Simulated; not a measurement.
Cr, 24 electrons, occupied as [Ar] 3d5 4s0.5 5s0.5 (fractional occupations, a model configuration). Method: non-relativistic Kohn-Sham, AM05, spin-polarised, spherical densities, point nucleus; open shells are filled with parallel spins first; computed with a radial shooting solver on a logarithmic mesh with Libxc functionals.

Local quantities along the radius. ELF = 1/(1 + alpha^2) is the electron localisation function; alpha = (tau - tau_W)/tau_unif compares the Pauli kinetic energy density with that of the uniform gas (summed over spins).

```
   r/bohr * ELF (the largest magnitude, 1, reaches the edge; | marks zero)
 0.002827 |                                                      *
 0.003863 |                                                      *
 0.005235 |                                                      *
 0.007095 |                                                      *
 0.009693 |                                                      *
  0.01314 |                                                      *
   0.0178 |                                                      *
  0.02432 |                                                      *
  0.03296 |                                                     *
  0.04467 |                                                    *
  0.06054 |                                          *
  0.08271 |                    *
   0.1121 |               *
   0.1519 |                              *
   0.2075 |                                           *
   0.2813 |                                           *
   0.3812 |                  *
   0.5208 |          *
   0.7058 |                                     *
   0.9566 |                                           *
    1.307 |                                  *
    1.771 |                  *
      2.4 |           *
    3.279 |          *
    4.444 |   *
    6.023 *
    8.229 |                             *
    11.15 |                                                      *
    15.11 |                                                      *
    20.65 |                                                      *
```

On this mesh the ELF has minima near r = 0.096, 0.45, 6.0 bohr, which separate the shells, and maxima near 0.24 (0.83), 0.96 (0.80).

The run behind this took 0.25 s on one thread (processor not recorded).
